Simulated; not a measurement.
**A series of barriers**

1,2-elimination: in every member these bonds form or tighten: H–N; these break or loosen: C–H, N–Si. Only the spectator groups change.

Gas-phase electronic energies, without zero-point energy, by CCSD(T) at an estimated basis limit (MP2 extrapolated from triple and quadruple zeta, plus CCSD(T) − MP2 in triple zeta); the program, def2-TZVPP and QZVPP, frozen cores, on PBE0-D4/def2-TZVP structures. Extrapolation: Hartree–Fock as exp(−7.88 √X), correlation as X^−2.97. All energies, in kJ/mol, count from the reactant; the end structure is reached by relaxing down from the saddle. Brackets give SMILES, or, where every atom is bracketed, only which atoms are joined. Steps whose reference was doubtful or whose search ended elsewhere are left out.

| reactants | products | saddle | end structure | saddle by PBE-D4/TZ |
| --- | --- | --- | --- | --- |
| CH₆ClNSi ([CH3][SiH]([NH2])[Cl]) | CH₃ClSi ([CH2][SiH][Cl]) + NH₃, still joined by a dative N–Si bond | 290.8 | 239.2 | 254.8 |
| C₂H₉NSi (CN[SiH2]C) | CH₄Si ([CH2][SiH2]) + CH₅N ([CH3][NH2]), still joined by a dative N–Si bond | 264.1 | 212.9 | 231.9 |
| CH₉NSi₂ ([CH3][SiH]([NH2])[SiH3]) | CH₆Si₂ ([CH2][SiH][SiH3]) + NH₃, still joined by a dative N–Si bond | 270.1 | 222.8 | 236.5 |
| C₃H₁₁NO₂Si (CN(C)[Si](C)(O)O) | CH₄O₂Si ([CH2][Si]([OH])[OH]) + C₂H₇N (CNC), still joined by a dative N–Si bond | ? | 195.3 | 240.7 |

(1) What is the height of the saddle for C₃H₁₁NO₂Si (CN(C)[Si](C)(O)O)? (An estimate is asked for; the value comes from the calculation.)

(2) How do the PBE-D4 saddles lie against the coupled-cluster estimate?

No T1 diagnostic of these runs exceeds 0.014.

For scale, one of the runs: CCSD(T)/def2-TZVPP, 382 basis functions, launched by `dft run in.yaml --threads 2 --pin off --events-out ev --progress --plain --max-ram 20480MiB --backend cuda --devices 0, --max-vram 18GiB`. Time: 15 s of wall clock on 2 CPU threads of an AMD EPYC 7R13 and a share of one NVIDIA H100; the host was shared. Peak host memory: 0.88 GiB.

Results:

(1) By the calculation: 270.6 kJ/mol relative to the reactant, between the members at 270.1 and 290.8.

(2) All lower, by 29.8 to 36.0 kJ/mol.
